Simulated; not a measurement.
He+, 1 electrons, occupied as 2s1 (not the ground configuration). Calculated with a radial shooting solver on a logarithmic mesh with Libxc functionals: non-relativistic Kohn-Sham, PW91, spin-unpolarised, spherical densities, point nucleus; without spin polarisation the odd electron is poorly described.

Normalised radial functions P(r) = r R(r), r in bohr:

```
   r/bohr * 1s, o 2p (the largest magnitude, 1.07, reaches the edge; | marks zero, & curves that meet)
  0.06489 o                 *
  0.07142 o                  *
  0.07862 o                    *
  0.08654 o                      *
   0.0945 o                       *
    0.104 |o                        *
   0.1145 |o                          *
    0.126 |o                            *
   0.1387 |o                               *
   0.1527 |o                                 *
   0.1681 |o                                   *
   0.1851 | o                                     *
   0.2037 | o                                       *
   0.2224 | o                                         *
   0.2448 |  o                                          *
   0.2695 |  o                                            *
   0.2967 |   o                                             *
   0.3266 |   o                                               *
   0.3595 |    o                                               *
   0.3957 |     o                                               *
   0.4356 |      o                                               *
   0.4794 |       o                                              *
   0.5236 |        o                                             *
   0.5763 |         o                                           *
   0.6344 |          o                                         *
   0.6983 |            o                                     *
   0.7686 |              o                                *
   0.8461 |               o                            *
   0.9314 |                 o                      *
    1.025 |                   o                *
    1.128 |                     o          *
    1.232 |                       o    *
    1.356 |                        *o
    1.493 |                   *       o
    1.644 |                *           o
    1.809 |            *                 o
    1.991 |         *                    o
    2.192 |      *                        o
    2.413 |    *                         o
    2.656 |  *                          o
      2.9 | *                          o
    3.193 |*                        o
    3.514 |*                     o
    3.869 *                   o
    4.258 *                o
    4.687 *            o
     5.16 *         o
     5.68 *       o
    6.252 *    o
    6.827 *   o
    7.515 * o
    8.272 *o
    9.106 *o
    10.02 &
```

1s (empty): eigenvalue -51.879 eV, 0 radial nodes, <r> = 0.716 bohr, 90 % of the charge inside 1.28 bohr. 2p (empty): eigenvalue -9.829 eV, 0 radial nodes, <r> = 2.65 bohr, 90 % of the charge inside 4.20 bohr.

The run behind this took 0.04 s on one thread (processor not recorded).
